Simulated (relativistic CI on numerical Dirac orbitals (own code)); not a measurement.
# Fl XLI: computed level list

Computed by Dirac-Coulomb-Breit CI, KLI orbitals optimised for each configuration, QED by a radiative potential, unscaled Slater integrals (own radial code, finite nucleus).

Configurations in the expansion (outside the closed core [Kr] 4d10 4f14): 5s²5p⁶5d⁶, 5s²5p⁶5d⁵5f, 5s²5p⁵5d⁷, 5s²5p⁴5d⁸, 5s²5p⁶5d⁵5g, 5s²5p⁶5d⁵6s, 5s5p⁶5d⁷, 5s²5p⁶5d⁴5f6s, 5s²5p⁶5d⁵6p, 5s²5p⁶5d⁴6s², 5p⁶5d⁸, 5s²5p⁶5d⁵6d, 5s²5p⁶5d⁵7s, 5s5p⁶5d⁵6s², 5s5p⁶5d⁶6s, 5p⁶5d⁷6s. Levels of other configurations are missing.

The lowest level is 5s²5p⁶5d⁶ ³F4, with 42 % of that term; Hund's rules for 5s²5p⁶5d⁶ give ⁵D with J = 4, of which the calculation keeps J, while another term leads.

| No. | Configuration | Term | J | E (cm⁻¹) | % | Next component (%) | Lifetime (s) |
| --- | --- | --- | --- | --- | --- | --- | --- |
| 1 | 5s²5p⁶5d⁶ | ³F | 4 | 0 | 42 | 25 ⁵D |  |
| 2 | 5s²5p⁶5d⁶ | ³P | 2 | 19372 | 36 | 23 ³D | 2.01e+02 |
| 3 | 5s²5p⁶5d⁶ | ³P | 0 | 71299 | 58 | 31 ¹S | 3.77e-01 |
| 4 | 5s²5p⁶5d⁶ | ⁵D | 3 | 327761 | 55 | 28 ³F | 1.13e-06 |
| 5 | 5s²5p⁶5d⁶ | ⁵D | 4 | 331303 | 46 | 23 ³H | 1.29e-06 |
| 6 | 5s²5p⁶5d⁶ | ⁵D | 1 | 339640 | 41 | 32 ³P | 9.82e-07 |
| 7 | 5s²5p⁶5d⁶ | ³G | 5 | 356636 | 62 | 37 ³H | 5.74e-06 |
| 8 | 5s²5p⁶5d⁶ | ³H | 6 | 360073 | 64 | 36 ¹I | 2.97e-03 |
| 9 | 5s²5p⁶5d⁶ | ³F | 2 | 371462 | 46 | 26 ³P | 2.01e-06 |
| 10 | 5s²5p⁶5d⁶ | ³D | 3 | 377004 | 34 | 24 ³G | 3.37e-06 |
| 11 | 5s²5p⁶5d⁶ | ³P | 0 | 396364 | 56 | 38 ¹S | 6.64e-05 |
| 12 | 5s²5p⁶5d⁶ | ³P | 1 | 412244 | 73 | 22 ³D | 2.61e-06 |
| 13 | 5s²5p⁶5d⁶ | ¹G | 4 | 417050 | 49 | 25 ³F | 6.64e-05 |
| 14 | 5s²5p⁶5d⁶ | ¹D | 2 | 417455 | 28 | 25 ³D | 1.50e-05 |
| 15 | 5s²5p⁶5d⁶ | ³F | 3 | 418727 | 58 | 37 ¹F | 5.49e-06 |
| 16 | 5s²5p⁶5d⁶ | ⁵D | 2 | 671012 | 66 | 21 ³P | 5.61e-07 |
| 17 | 5s²5p⁶5d⁶ | ⁵D | 0 | 676751 | 66 | 31 ¹S | 5.02e-07 |
| 18 | 5s²5p⁶5d⁶ | ³H | 4 | 690707 | 42 | 34 ³F | 7.23e-07 |
| 19 | 5s²5p⁶5d⁶ | ⁵D | 3 | 695501 | 36 | 18 ³D | 7.53e-07 |
| 20 | 5s²5p⁶5d⁶ | ³H | 5 | 705294 | 62 | 37 ³G | 1.21e-06 |
| 21 | 5s²5p⁶5d⁶ | ¹I | 6 | 717950 | 64 | 36 ³H | 2.11e-06 |
| 22 | 5s²5p⁶5d⁶ | ³F | 3 | 720335 | 44 | 35 ³G | 1.09e-06 |
| 23 | 5s²5p⁶5d⁶ | ³D | 1 | 720382 | 51 | 38 ³P | 8.84e-07 |
| 24 | 5s²5p⁶5d⁶ | ¹G | 4 | 732542 | 47 | 39 ³G | 1.51e-06 |
| 25 | 5s²5p⁶5d⁶ | ³F | 2 | 733635 | 35 | 31 ³P | 1.31e-06 |
| 26 | 5s²5p⁶5d⁶ | ³F | 2 | 764915 | 64 | 22 ³P | 8.45e-07 |
| 27 | 5s²5p⁶5d⁶ | ³F | 4 | 781122 | 61 | 34 ¹G | 1.37e-06 |
| 28 | 5s²5p⁶5d⁶ | ¹D | 2 | 822226 | 72 | 12 ³P | 1.59e-06 |
| 29 | 5s²5p⁶5d⁶ | ¹S | 0 | 870191 | 77 | 21 ³P | 1.22e-06 |
| 30 | 5s²5p⁶5d⁶ | ³P | 1 | 1034578 | 57 | 43 ⁵D | 3.66e-07 |
| 31 | 5s²5p⁶5d⁶ | ¹G | 4 | 1072962 | 34 | 24 ³F | 5.47e-07 |
| 32 | 5s²5p⁶5d⁶ | ³P | 2 | 1084976 | 27 | 26 ¹D | 5.59e-07 |
| 33 | 5s²5p⁶5d⁶ | ³F | 3 | 1091550 | 36 | 23 ¹F | 5.84e-07 |
| 34 | 5s²5p⁶5d⁶ | ³P | 0 | 1416779 | 62 | 22 ¹S | 3.04e-07 |
| 35 | 5s²5p⁶5d⁵5f | ³H° | 4 | 1706847 | 18 | 18 ³G° | 5.87e-10 |
| 36 | 5s²5p⁶5d⁵5f | ³G° | 3 | 1714591 | 18 | 17 ³F° | 4.41e-10 |
| 37 | 5s²5p⁵5d⁷ | ⁵G° | 6 | 1724563 | 58 | 35 ³H° | 5.89e-11 |
| 38 | 5s²5p⁶5d⁵5f | ³F° | 2 | 1730171 | 23 | 17 ³D° | 8.15e-10 |
| 39 | 5s²5p⁵5d⁷ | ³G° | 5 | 1738553 | 40 | 31 ⁵F° | 4.00e-11 |
| 40 | 5s²5p⁶5d⁵5f | ³D° | 1 | 1740292 | 22 | 21 ⁵D° | 2.86e-10 |
| 41 | 5s²5p⁵5d⁷ | ³D° | 3 | 1746633 | 45 | 15 ³F° | 3.82e-11 |
| 42 | 5s²5p⁵5d⁷ | ³P° | 0 | 1747284 | 54 | 31 ¹S° | 6.03e-11 |
| 43 | 5s²5p⁶5d⁵5f | ³H° | 5 | 1747584 | 18 | 17 ³G° | 1.90e-10 |
| 44 | 5s²5p⁶5d⁵5f | ³P° | 0 | 1756140 | 40 | 36 ⁵D° | 4.04e-10 |
| 45 | 5s²5p⁵5d⁷ | ³P° | 2 | 1765104 | 24 | 19 ³D° | 2.08e-11 |
| 46 | 5s²5p⁵5d⁷ | ³F° | 4 | 1781580 | 31 | 15 ⁵D° | 2.93e-11 |
| 47 | 5s²5p⁵5d⁷ | ³P° | 2 | 1810143 | 33 | 28 ¹D° | 3.89e-11 |
| 48 | 5s²5p⁵5d⁷ | ³F° | 4 | 1817066 | 40 | 17 ⁵D° | 3.00e-11 |
| 49 | 5s²5p⁶5d⁵5f | ³H° | 6 | 1839145 | 28 | 27 ⁵G° | 1.94e-09 |
| 50 | 5s²5p⁵5d⁷ | ³D° | 3 | 1850202 | 45 | 12 ³F° | 1.57e-11 |
| 51 | 5s²5p⁵5d⁷ | ³D° | 3 | 1856915 | 29 | 12 ⁵P° | 1.88e-12 |
| 52 | 5s²5p⁶5d⁵5f | ³F° | 4 | 1872186 | 16 | 13 5s²5p⁵5d⁷ ³F° | 1.94e-12 |
| 53 | 5s²5p⁵5d⁷ | ¹P° | 1 | 1877377 | 23 | 22 ³D° | 2.59e-11 |
| 54 | 5s²5p⁵5d⁷ | ³P° | 1 | 1883018 | 22 | 13 ¹P° | 1.92e-12 |
| 55 | 5s²5p⁶5d⁵5f | ³G° | 5 | 1899460 | 19 | 16 ³H° | 1.70e-12 |
| 56 | 5s²5p⁶5d⁵5f | ³D° | 2 | 1904567 | 18 | 14 ⁵D° | 1.88e-12 |
| 57 | 5s²5p⁶5d⁵5f | ³G° | 3 | 1907812 | 18 | 17 ³F° | 1.85e-12 |
| 58 | 5s²5p⁶5d⁵5f | ³D° | 1 | 1960901 | 29 | 17 ⁵F° | 1.88e-12 |
| 59 | 5s²5p⁶5d⁵5f | ⁵I° | 4 | 2025617 | 19 | 18 ⁵F° | 7.65e-10 |
| 60 | 5s²5p⁶5d⁵5f | ³G° | 3 | 2027076 | 19 | 19 ⁷F° | 2.99e-10 |
| 61 | 5s²5p⁶5d⁵5f | ⁷F° | 2 | 2032790 | 21 | 18 ³F° | 5.83e-11 |
| 62 | 5s²5p⁶5d⁵5f | ³P° | 0 | 2033991 | 28 | 26 ⁵D° | 4.24e-10 |
| 63 | 5s²5p⁶5d⁵5f | ⁷F° | 1 | 2039050 | 26 | 25 ³D° | 4.18e-11 |
| 64 | 5s²5p⁶5d⁵5f | ⁵I° | 5 | 2046317 | 24 | 21 ³H° | 3.16e-10 |
| 65 | 5s²5p⁶5d⁵5f | ³K° | 6 | 2049085 | 27 | 27 ³I° | 1.00e-09 |
| 66 | 5s²5p⁶5d⁵5f | ³G° | 5 | 2052072 | 18 | 18 ³I° | 2.95e-10 |
| 67 | 5s²5p⁶5d⁵5f | ⁵G° | 3 | 2052717 | 20 | 19 ⁵H° | 3.60e-11 |
| 68 | 5s²5p⁶5d⁵5f | ³G° | 4 | 2055521 | 19 | 17 ⁵H° | 1.96e-10 |
| 69 | 5s²5p⁶5d⁵5f | ⁵G° | 2 | 2057803 | 43 | 17 ³F° | 4.46e-10 |
| 70 | 5s²5p⁶5d⁵5f | ³K° | 7 | 2065792 | 31 | 19 ³L° | 3.13e-08 |

Energies count from the lowest computed level; ° marks odd parity; lifetimes are radiative, by E1, M1, E2, M2 decay to levels of this space only.

The mean weight of the leading LS term, summed over parents, in these 70 levels is 39 %, and that of the leading jj configuration (from the same eigenvectors) 91 %, so jj coupling describes them better and the LS labels are nominal.

At this charge energies of transitions that change n are usually good to better than 1 %, and those within a shell (Δn = 0) to a few per cent. Terms inside the open d or f shell come out 10 to 20 % too wide with unscaled integrals.

LS names give the leading component of a level, which can be under half, so a name can repeat, a term be missing and a line seem to break the LS rules.

The calculation behind this took 2.7 s of wall time on one thread (processor not recorded).
